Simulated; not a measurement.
Consider the ligand exchange at the Si–O bond: `O[SiH2]O[SiH2]F` + `CO[SiH2]S` → `CO[SiH2]S[SiH2]O` + `O[SiH2]F`.

Computed with an electronic-structure code on PBE0-D4/def2-TZVP structures; ΔE is electronic, products minus reactants. CBS: MP2 limit from def2 TZ/QZ plus the TZ coupled-cluster correction, frozen cores. This one scheme is used for every species. DFT in def2-TZVPP. B3LYP here is the variant with VWN-RPA as its local correlation; programs differ in this. One conformer a species, not always the lowest.

`O[SiH2]O[SiH2]F`:

```xyz
10

O    -0.490    2.318   -0.353
Si   -0.916    0.762   -0.614
O    -0.104   -0.251    0.382
Si    1.065   -1.352    0.577
F     0.417   -2.807    0.560
H    -0.794    2.748    0.448
H    -0.547    0.481   -2.018
H    -2.358    0.553   -0.344
H     2.034   -1.290   -0.539
H     1.691   -1.161    1.901
```

`CO[SiH2]S`:

Z-matrix (Å, degrees):
```
C
O 1 1.410
H 1 1.091 2 108.1
H 1 1.096 2 111.7 3 119.3
H 1 1.095 2 111.3 3 -119.1
Si 2 1.639 1 122.6 3 -170.3
S 6 2.120 2 109.8 1 171.1
H 6 1.488 2 108.6 1 49.0
H 6 1.485 2 111.9 1 -72.6
H 7 1.344 6 94.3 2 -69.2
```

`CO[SiH2]S[SiH2]O`:

```xyz
14

C    -1.614    1.240   -0.592
O    -1.315   -0.026   -0.027
Si   -0.422   -1.150   -0.843
S     1.582   -0.492   -1.109
Si    2.014   -0.324    0.992
O     0.952    0.661    1.755
H    -2.101    1.129   -1.566
H    -2.295    1.758    0.084
H    -0.706    1.838   -0.715
H    -0.976   -1.376   -2.201
H    -0.487   -2.355    0.013
H     3.359    0.278    1.107
H     1.985   -1.692    1.568
H     0.024    0.511    1.535
```

`O[SiH2]F`:

Cartesian coordinates in Å:
```
O -0.835 0.873 -0.401
Si 0.352 -0.101 0.145
F 0.778 -1.162 -0.969
H -1.717 0.516 -0.510
H 1.510 0.769 0.419
H -0.087 -0.895 1.316
```

Is it downhill or uphill in electronic energy at CCSD(T)/CBS, and by how much? (An estimate is asked.)

The calculation gave: Uphill: ΔE = +9.2 kcal/mol.

What do these levels give: PBE-D4, r2SCAN-D4, B3LYP-D4, B3LYP, MP2/def2-QZVPP, HF/CBS(def2)? (Best estimate.)

Computed: PBE-D4 4.6, r2SCAN-D4 7.8, B3LYP-D4 9.3, B3LYP 12.3, MP2/def2-QZVPP 8.4, HF/CBS(def2) 18.9 kcal/mol.

Largest T1 diagnostic among the species: 0.012.

From PBE to PBE0 (25 % exact exchange), in def2-TZVPP and without D4, ΔE moves by +1.4 kcal/mol. In def2-TZVPP, CCSD(T) changes the Hartree–Fock value by −8.2 kcal/mol (the triples alone add −1.7 kcal/mol) and MP2 changes it by −9.6 kcal/mol.

Wall-clock times of runs on species here (6 to 14 atoms): PBE-D4/def2-TZVPP single point (4 runs), 1.5 to 3.3 s each on 2 to 4 threads, plus one NVIDIA H100 GPU for one of the runs; r2SCAN-D4/def2-TZVPP single point (4 runs), 2.5 to 5.5 s each on 2 to 4 threads, plus one NVIDIA H100 GPU for one of the runs; CCSD(T)/def2-TZVPP single point (4 runs), 2 s to 2.5 min each on 2 to 4 threads, plus one NVIDIA H100 GPU for 2 of the runs; PBE0-D4/def2-TZVP vibrational analysis (3 runs), 38 s to 2 min each on 2 to 4 threads, plus one NVIDIA H100 GPU for one of the runs. They ran on AMD EPYC 7R13 or Arm Neoverse V1 (where recorded). Some hosts and some GPUs were shared, and the program was a development build.
